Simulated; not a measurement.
Reaction (redistribution): `O[Si]O[SiH3]` + `OCBF` → `O[SiH]` + `OCB(F)O[SiH3]`

Isolated molecules relaxed with PBE0-D4/def2-TZVP; ΔE leaves out vibrations. CBS: MP2 limit from def2 TZ/QZ plus the TZ coupled-cluster correction, frozen cores. This one scheme is used for every species. DFT in def2-TZVPP. One conformer a species, not always the lowest.

```json
{"level": "PBE-D4", "ΔE (kJ/mol)": "26.4"}
{"level": "PBE", "ΔE (kJ/mol)": "28.6"}
{"level": "r2SCAN", "ΔE (kJ/mol)": "27.5"}
{"level": "HF/def2-TZVPP", "ΔE (kJ/mol)": "21.7"}
{"level": "MP2/def2-TZVPP", "ΔE (kJ/mol)": "27.6"}
{"level": "SCS-MP2/def2-TZVPP", "ΔE (kJ/mol)": "26.1"}
{"level": "CCSD/def2-TZVPP", "ΔE (kJ/mol)": "20.5"}
{"level": "SCS-MP2/def2-QZVPP", "ΔE (kJ/mol)": "28.9"}
```

Problem. What does CCSD(T)/CBS give? (Best estimate.)

Solution. The program gave: +25.4 kJ/mol. The listed levels differ from it by 1.0, 3.2, 2.1, -3.7, 2.2, 0.7, -4.9, 3.5 kJ/mol.

Largest T1 diagnostic among the species: 0.016.

From PBE to PBE0 (25 % exact exchange), in def2-TZVPP and without D4, ΔE moves by −3.2 kJ/mol. The D4 term adds −3.2 kJ/mol with B3LYP and −1.9 kJ/mol with PBE0; it sums over pairs of atoms, weighted by their polarisabilities, and B3LYP, whose exchange is more repulsive, gets the larger term.

B3LYP here is the variant with VWN-RPA as its local correlation; programs differ in this.

CCSD(T)/CBS has its own doubt, a few kJ/mol and more with outer-core shells, so smaller differences from it don't rank the levels.

Wall-clock times of runs on species here (4 to 12 atoms): PBE-D4/def2-TZVPP single point (4 runs), 0.4 to 3 s each on 2 to 4 threads; PBE0-D4/def2-TZVPP single point (4 runs), 0.3 to 3.5 s each on 2 to 4 threads; MP2/def2-QZVPP single point, 30 s on 4 threads; PBE0-D4/def2-TZVP vibrational analysis (2 runs), 6 to 83 s each on 2 to 4 threads. They ran on various AMD EPYC and Arm Neoverse processors. The hosts were shared, and the program was a development build.
